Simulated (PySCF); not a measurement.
Highest occupied level (eV) of eight compounds of closed-shell metals: PBE beside CAM-B3LYP, computed with PySCF for isolated molecules in the bases named; differences from unrounded values. The eight are the first of their class met in an unordered collection, after screening for sound electronic states; none was chosen by its value. Each molecule has one DFT geometry for both levels.

```
molecule                                                                                                                                           basis  CAM-B3LYP    PBE  difference
--------------------------------------------------------------------------------------------------------------------------------------------  ----------  ---------  -----  ----------
Al(Br)(Me)(OH) (CH4AlBrO), SMILES [Al]([CH3])([Br])[OH]                                                                                        def2-TZVP      -9.67  -7.03        2.64
C₂H₆FGaO, SMILES C[O][Ga]([CH3])[F]                                                                                                            def2-TZVP      -9.48  -6.47        3.00
Ga(H)(OH)(OMe) (CH₅GaO₂), SMILES C[O][GaH][OH]                                                                                                 def2-TZVP      -9.19  -6.23        2.95
C₂H₅BeBr, SMILES C[CH2][Be][Br]                                                                                                               def2-TZVPD      -9.58  -6.81        2.77
Ga(F)2(NHMe) (CH4F2GaN), SMILES C[NH][Ga]([F])[F]                                                                                              def2-TZVP      -8.89  -6.08        2.81
Al(H)(Me)(SMe) (C2H7AlS), SMILES [S]([AlH][CH3])C                                                                                              def2-TZVP      -8.29  -5.87        2.43
Al(GeH3)(H)(OMe) (CH7AlGeO), SMILES C[O][AlH][GeH3]                                                                                            def2-TZVP      -8.68  -6.23        2.46
Al2(mu-Br)2(H)4 (Al2Br2H4), SMILES [AlH2][Br].[AlH2][Br] (of the two monomers; the molecule is their bridged dimer), neutral, multiplicity 1   def2-TZVP      -9.62  -7.01        2.61
```

PBE lies below CAM-B3LYP in 0 and above it in 8 of the eight; the mean signed difference is 2.71 and the largest 3.00 eV.
